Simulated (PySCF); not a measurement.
Isomers of C6H9NSi. Method: TDDFT CAM-B3LYP/def2-SVPD, vertical, gas phase, core orbitals frozen in the response in PySCF 2.14.0, density-fitted response routines. Geometries: GFN2-xTB; one conformer of each isolated species. Triplets are in the Tamm–Dancoff approximation.

Question: Rank by computed lowest singlet excitation energy, lowest first.
A. `C=C[Si@H]1C[C@@H](C#N)C1`
B. `N#CC[C@@H]1C=CC[SiH2]1`
C. `[SiH3]NC1=CC=CC=C1`
D. `N[SiH2]C1=C[C@@H]2C=C[C@H]12`
E. `C=C(C#N)[C@@H]1[SiH2][C@@H]1C`
F. `[H]/N=C(\C=C)CC#C[SiH3]`

Answer: F (4.62 eV), C (4.94 eV), E (5.15 eV), D (5.42 eV), A (6.20 eV), B (6.85 eV).

```csv
SMILES,S1 (eV),gap (eV),LUMO (eV),f (S1),HOMO (eV),S1 mainly
[H]/N=C(\C=C)CC#C[SiH3],4.62,8.44,-0.43,0.006,-8.88,H→L (71%)
[SiH3]Nc1ccccc1,4.94,8.09,0.91,0.037,-7.19,H→L (86%)
C=C(C#N)[C@@H]1[SiH2][C@@H]1C,5.15,7.84,-0.23,0.218,-8.07,H→L (96%)
N[SiH2]C1=C[C@@H]2C=C[C@H]12,5.42,8.73,0.48,0.012,-8.25,H→L (94%)
C=C[Si@H]1C[C@@H](C#N)C1,6.20,9.18,-0.04,0.003,-9.22,H-1→L (72%)
N#CC[C@@H]1C=CC[SiH2]1,6.85,9.68,0.83,0.010,-8.85,H→L+1 (60%)
```

H and L stand for HOMO and LUMO.

- `[H]/N=C(\C=C)CC#C[SiH3]`: Löwdin shares by element: HOMO carbon 41% or more, nitrogen 34% (atoms not listed hold the other 25%); LUMO carbon 61% or more, nitrogen 18% (atoms not listed hold the other 21%).
- `[SiH3]Nc1ccccc1`: Löwdin shares by element: HOMO carbon 41% or more, nitrogen 26% (atoms not listed hold the other 34%); LUMO carbon 69% or more (atoms not listed hold the other 31%).
- `C=C(C#N)[C@@H]1[SiH2][C@@H]1C`: Löwdin shares by element: HOMO carbon 49% or more, silicon 22% (atoms not listed hold the other 30%); LUMO carbon 61% or more, nitrogen 12% (atoms not listed hold the other 26%).
- `N[SiH2]C1=C[C@@H]2C=C[C@H]12`: Löwdin shares by element: HOMO carbon 85% or more (atoms not listed hold the other 15%); LUMO carbon 60% or more (atoms not listed hold the other 40%).
- `C=C[Si@H]1C[C@@H](C#N)C1`: Löwdin shares by element: HOMO carbon 74% or more (atoms not listed hold the other 26%); LUMO carbon 54% or more, silicon 20% (atoms not listed hold the other 26%).
- `N#CC[C@@H]1C=CC[SiH2]1`: Löwdin shares by element: HOMO carbon 81% or more (atoms not listed hold the other 19%); LUMO silicon 21%, carbon 19% or more, hydrogen 11% or more (atoms not listed hold the other 48%).

Time and hardware: 6 timed runs behind this (TDDFT CAM-B3LYP/def2-SVPD; inputs of 17 atoms) took 66 s to 2.2 min of wall time each (median 1.8 min), on one thread of Arm Neoverse N1 or Arm Neoverse V1 (where recorded). Some hosts were shared with other jobs.
